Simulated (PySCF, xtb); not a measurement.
pent-4-yn-2-one (C5H6O), SMILES C(CC(C)=O)#C. One conformer was computed; it need not be the lowest.

Harmonic wavenumbers (cm⁻¹) from GFN2-xTB in xtb 6.7.1 at its own minimum, in rising order: 39, 120, 149, 291, 324, 429, 492, 529, 643, 661, 811, 852, 989, 1016, 1023, 1119, 1183, 1266, 1369, 1408, 1446, 1451, 1779, 2295, 2928, 2973, 3021, 3038, 3056, 3400.

Question: What does r2SCAN-D4/def2-SVP run with PySCF give at its own minimum? (Estimate from the structure and the level; the computed values follow.)

Answer: 27, 151, 165, 323, 350, 459, 493, 548, 658, 669, 768, 808, 974, 1009, 1026, 1189, 1215, 1268, 1355, 1392, 1421, 1435, 1829, 2213, 3024, 3040, 3094, 3127, 3185, 3476. Paired by order, the mean absolute difference is 38 cm⁻¹ and the zero-point energies are 57.3 and 58.2 kcal/mol.
